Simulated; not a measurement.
Gas-phase electronic energies from the program, PBE0-D4/def2-TZVP geometries. CBS: MP2 limit from def2 TZ/QZ plus the TZ coupled-cluster correction, frozen cores. For Ge outer-core shells are correlated without core-valence functions, which leaves a few kJ/mol of doubt a bond. Scalar relativity is left out up to krypton.

Reaction (formal exchange of groups at a Ge–C bond): `C/N=[CH]\[GeH3]` + `[SiH3]C=S` → `[SiH3][C](=S)[GeH3]` + `C=NC`

```csv
species,CCSD(T)/CBS(def2) energy (Eh)
`C/N=[CH]\[GeH3]`,-2211.08198
`[SiH3]C=S`,-727.26865
`[SiH3][C](=S)[GeH3]`,-2804.57728
`C=NC`,-133.77870
```

Task: Work out ΔE.

Result: ΔE = (-2804.57728) + (-133.77870) − (-2211.08198) − (-727.26865) = -0.00535 Eh = -14.0 kJ/mol.

Largest T1 diagnostic among the species: 0.015.

The D4 term adds −3.1 kJ/mol with B3LYP and −1.7 kJ/mol with PBE0; it sums over pairs of atoms, weighted by their polarisabilities, and B3LYP, whose exchange is more repulsive, gets the larger term.

B3LYP here is the variant with VWN-RPA as its local correlation; programs differ in this.

Wall times of runs on species here (7 to 11 atoms): PBE0-D4/def2-TZVP relaxation (4 runs), 21 to 46 s each on 2 to 4 threads; PBE0-D4/def2-TZVP vibrational analysis (2 runs), 58 to 59 s each on 2 threads. The processor was Arm Neoverse V1 (where recorded). Some hosts were shared, and the program was a development build.
